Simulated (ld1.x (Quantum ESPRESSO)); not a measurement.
## Pseudopotential generation for iodine: TM, PBE, fully relativistic.

ld1.x (Quantum ESPRESSO) 7.5 was run on this input:

```
&input
   title='I', zed=53., rel=2, dft='PBE', iswitch=3,
   config='[Kr] 4d10 5s2 5p4', rel_dist='average',
   nld=5, rlderiv=2.25, eminld=-6.0, emaxld=5.0, deld=0.02
 /
 &inputp
   pseudotype=2, tm=.true., lloc=-1, rcloc=1.95,
   nlcc=.true., new_core_ps=.true., rcore=1.25,
   file_pseudopw='I.UPF', file_wfcaegen='ae.wfc', file_wfcncgen='nc.wfc', file_beta='beta', file_chi='chi'
 /
3
5S  1  0   2.00   0.00  1.50  1.50  0.0
5P  2  1   4.00   0.00  2.05  2.05  0.0
4D  3  2  10.00   0.00  1.30  1.30  0.0
 &test
   configts(1)='4d10 5s2 5p4'
 /
```

Command:

```bash
ld1.x < I.in > I.out
```

The program printed (shortened: banner, matrices, multipoles, cross overlaps and the repeated all-electron block are left out):

```
Program LD1 v.7.5
     --------------------------- All-electron run ----------------------------

     I
     dirac relativistic calculation

     atomic number is 53.00
     dft =PBE   lsd =0 sic =0 latt =0  beta=0.20 tr2=1.0E-14
     Exchange-correlation= PBE
                           (   1   4   3   4   0   0   0)
     mesh =1247 r(mesh) =  99.95380 a.u. xmin = -7.00 dx = 0.01250
     1 Ry =  13.60569312 eV, c = 137.03599908

     n l j   nl                  e(Ry)          e(Ha)          e(eV)
     Spin orbit split results
     1 0 0.5 1S 1( 2.00)     -2423.2869     -1211.6435    -32970.4983
     2 0 0.5 2S 1( 2.00)      -374.8728      -187.4364     -5100.4043
     2 1 0.5 2P 1( 2.00)      -351.7522      -175.8761     -4785.8324
     2 1 1.5 2P 1( 4.00)      -329.7953      -164.8977     -4487.0940
     3 0 0.5 3S 1( 2.00)       -76.2269       -38.1134     -1037.1192
     3 1 0.5 3P 1( 2.00)       -66.6710       -33.3355      -907.1049
     3 1 1.5 3P 1( 4.00)       -62.5390       -31.2695      -850.8860
     4 0 0.5 4S 1( 2.00)       -13.9633        -6.9817      -189.9804
     4 1 0.5 4P 1( 2.00)       -10.6292        -5.3146      -144.6177
     4 1 1.5 4P 1( 4.00)        -9.8246        -4.9123      -133.6710
     3 2 1.5 3D 1( 4.00)       -45.7102       -22.8551      -621.9190
     3 2 2.5 3D 1( 6.00)       -44.8414       -22.4207      -610.0982
     4 2 1.5 4D 1( 4.00)        -4.4673        -2.2337       -60.7809
     4 2 2.5 4D 1( 6.00)        -4.3412        -2.1706       -59.0649
     5 0 0.5 5S 1( 2.00)        -1.9276        -0.9638       -26.2265
     5 1 0.5 5P 1( 1.33)        -1.1857        -0.5929       -16.1328
     5 1 1.5 5P 1( 2.67)        -1.1018        -0.5509       -14.9911
     Averaged results
     1 0     1S 1( 2.00)     -2423.2869     -1211.6435    -32970.4983
     2 0     2S 1( 2.00)      -374.8728      -187.4364     -5100.4043
     2 1     2P 1( 6.00)      -337.1143      -168.5571     -4586.6735
     3 0     3S 1( 2.00)       -76.2269       -38.1134     -1037.1192
     3 1     3P 1( 6.00)       -63.9163       -31.9582      -869.6256
     4 0     4S 1( 2.00)       -13.9633        -6.9817      -189.9804
     4 1     4P 1( 6.00)       -10.0928        -5.0464      -137.3199
     3 2     3D 1(10.00)       -45.1889       -22.5945      -614.8265
     4 2     4D 1(10.00)        -4.3916        -2.1958       -59.7513
     5 0     5S 1( 2.00)        -1.9276        -0.9638       -26.2265
     5 1     5P 1( 4.00)        -1.1298        -0.5649       -15.3717

     final scf error:  7.3E-15 reached in  20 iterations

     Etot =  -14237.237259 Ry,   -7118.618630 Ha, -193707.481071 eV

     Ekin =   15091.477542 Ry,    7545.738771 Ha,  205330.012216 eV
     Encl =  -34566.450113 Ry,  -17283.225056 Ha, -470300.512589 eV
     Eh   =    5600.345864 Ry,    2800.172932 Ha,   76196.587215 eV
     Exc  =    -362.610553 Ry,    -181.305277 Ha,   -4933.567913 eV

     normalization and overlap integrals

     s(1S/1S) =  1.000000  <r> =   0.0272  <r2> =    0.0010  r(max) =   0.0175
     s(2S/2S) =  1.000000  <r> =   0.1167  <r2> =    0.0161  r(max) =   0.0995
     s(2P/2P) =  1.000000  <r> =   0.0985  <r2> =    0.0119  r(max) =   0.0765
     s(2P/2P) =  1.000000  <r> =   0.1041  <r2> =    0.0132  r(max) =   0.0814
     s(3S/3S) =  1.000000  <r> =   0.3138  <r2> =    0.1127  r(max) =   0.2843
     s(3P/3P) =  1.000000  <r> =   0.3040  <r2> =    0.1074  r(max) =   0.2738
     s(3P/3P) =  1.000000  <r> =   0.3155  <r2> =    0.1155  r(max) =   0.2843
     s(4S/4S) =  1.000000  <r> =   0.7399  <r2> =    0.6187  r(max) =   0.6820
     s(4P/4P) =  1.000000  <r> =   0.7727  <r2> =    0.6806  r(max) =   0.6992
     s(4P/4P) =  1.000000  <r> =   0.8009  <r2> =    0.7309  r(max) =   0.7259
     s(3D/3D) =  1.000000  <r> =   0.2865  <r2> =    0.0972  r(max) =   0.2299
     s(3D/3D) =  1.000000  <r> =   0.2901  <r2> =    0.0996  r(max) =   0.2327
     s(4D/4D) =  1.000000  <r> =   0.9137  <r2> =    0.9775  r(max) =   0.7728
     s(4D/4D) =  1.000000  <r> =   0.9251  <r2> =    1.0022  r(max) =   0.7825
     s(5S/5S) =  1.000000  <r> =   1.9223  <r2> =    4.1697  r(max) =   1.6984
     s(5P/5P) =  1.000000  <r> =   2.2592  <r2> =    5.8173  r(max) =   1.9246
     s(5P/5P) =  1.000000  <r> =   2.3549  <r2> =    6.3201  r(max) =   1.9981

     ------------------------ End of All-electron run ------------------------

     --------------------- Generating NC pseudopotential ---------------------

      Generating local potential from pseudized AE potential:
      Matching radius rcloc =   1.9500

      Local pseudo, rcloc= 1.973 Estimated cut-off energy=     6.17 Ry

      Computing core charge for nlcc:

       r > 1.26 : true rho core
      Core charge pseudized with two Bessel functions
      Integrated core pseudo-charge :   9.41

     Fully relativistic calculation: |psi|^2

     Wfc 5S LC norm =  0.99987912 SC norm =  0.00011766 missing  0.00000322

     Wfc 5P LC norm =  0.99991323 SC norm =  0.00008621 missing  0.00000056

     Wfc 5P LC norm =  0.99992000 SC norm =  0.00007317 missing  0.00000683

     Wfc 4D LC norm =  0.99955052 SC norm =  0.00044946 missing  0.00000002

     Wfc 4D LC norm =  0.99955987 SC norm =  0.00043999 missing  0.00000015

      Wfc   5S  rcut= 1.499  Using Troullier-Martins method

      Wfc   5P  rcut= 2.074  Using Troullier-Martins method

      Wfc   5P  rcut= 2.074  Using Troullier-Martins method

      Wfc   4D  rcut= 1.290  Using Troullier-Martins method

      Wfc   4D  rcut= 1.290  Using Troullier-Martins method

     ------------------- End of pseudopotential generation -------------------

     Computing logarithmic derivative in   2.25011
     Computing logarithmic derivative in   2.25011
     Computing the partial wave expansion
     R is outside the sphere for l=    0 j= 0.50
     R is outside the sphere for l=    1 j= 0.50
     R is outside the sphere for l=    1 j= 1.50
     R is outside the sphere for l=    2 j= 1.50
     R is outside the sphere for l=    2 j= 2.50

     ---------------------- Testing the pseudopotential ----------------------

     I
     dirac relativistic calculation

     atomic number is 53.00   valence charge is 17.00
     dft =PBE   lsd =0 sic =0 latt =0  beta=0.20 tr2=1.0E-14
     mesh =1247 r(mesh) =  99.95380 xmin = -7.00 dx = 0.01250

     n l  j  nl             e AE (Ry)       e PS (Ry)    De AE-PS (Ry)
     3 2 1.5 4D   1( 4.00)       -4.46731       -4.46731       -0.00000
     3 2 2.5 4D   1( 6.00)       -4.34119       -4.34124        0.00005
     1 0 0.5 5S   1( 2.00)       -1.92761       -1.92761        0.00000
     2 1 0.5 5P   1( 1.33)       -1.18574       -1.18574       -0.00000
     2 1 1.5 5P   1( 2.67)       -1.10183       -1.10183        0.00001

     eps = 4.3E-15  iter =  9

     Etot =  -14237.237259 Ry,   -7118.618630 Ha, -193707.481071 eV
     Etotps =  -239.542353 Ry,    -119.771176 Ha,   -3259.139741 eV

     Ekin =     142.189048 Ry,      71.094524 Ha,    1934.580557 eV
     Encl =    -414.171927 Ry,    -207.085964 Ha,   -5635.096145 eV
     Ehrt =     172.222549 Ry,      86.111274 Ha,    2343.207148 eV
     Ecxc =     -47.569246 Ry,     -23.784623 Ha,    -647.212568 eV
     (Ecc =     -18.920520 Ry,      -9.460260 Ha,    -257.426787 eV)
     Epseu=     -92.212776 Ry,     -46.106388 Ha,   -1254.618733 eV

     ---------------------- End of pseudopotential test ----------------------
```

Generation and configuration tests took about 1.4 s on one core of a shared server CPU.
